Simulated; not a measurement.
All-electron atom: Th30+ in [Kr] 4d10 4f14.

Method: Dirac Kohn-Sham, PBE, spin-unpolarised, spherical densities, finite nucleus; Fermi nuclear charge, rms radius 5.7848 fm; computed with a radial shooting solver on a logarithmic mesh with Libxc functionals.

Energy parts (hartree):
total: -26113.0158
kinetic: 31628.7685
electron-nucleus: -65114.9000
Hartree: 7800.2557
exchange-correlation: -427.1401

Orbitals (lengths in bohr, moments of r in powers of bohr):
| orbital | occ. | eigenvalue (hartree) | <1/r> | small-component weight |
|---|---|---|---|---|
| 1s1/2 | 2 | -4062.500 | 117.8 | 1.21e-01 |
| 2s1/2 | 2 | -778.2601 | 29.67 | 2.84e-02 |
| 2p1/2 | 2 | -751.8876 | 29.65 | 2.86e-02 |
| 2p3/2 | 4 | -625.5967 | 22.23 | 2.44e-02 |
| 3s1/2 | 2 | -217.7870 | 10.84 | 9.74e-03 |
| 3p1/2 | 2 | -205.6618 | 10.76 | 9.71e-03 |
| 3p3/2 | 4 | -176.6372 | 8.796 | 8.48e-03 |
| 3d3/2 | 4 | -157.0680 | 8.701 | 8.37e-03 |
| 3d5/2 | 6 | -151.0923 | 8.296 | 8.06e-03 |
| 4s1/2 | 2 | -76.68916 | 4.681 | 3.56e-03 |
| 4p1/2 | 2 | -71.21027 | 4.579 | 3.47e-03 |
| 4p3/2 | 4 | -63.55121 | 3.914 | 3.01e-03 |
| 4d3/2 | 4 | -54.70206 | 3.746 | 2.82e-03 |
| 4d5/2 | 6 | -53.25491 | 3.608 | 2.71e-03 |
| 4f5/2 | 6 | -41.65344 | 3.365 | 2.40e-03 |
| 4f7/2 | 8 | -41.26863 | 3.314 | 2.35e-03 |
| 5s1/2 | 0 | -36.96191 | 2.306 | 1.42e-03 |
| 5p1/2 | 0 | -34.62827 | 2.233 | 1.36e-03 |
| 5p3/2 | 0 | -32.18605 | 2.008 | 1.24e-03 |

The highest occupied level is 4f7/2 at -1123.0 eV. The electron density at the nucleus is 5.204e+06 e/bohr^3.

Run time: the calculation behind this took 0.11 s of wall time on one thread (processor not recorded).
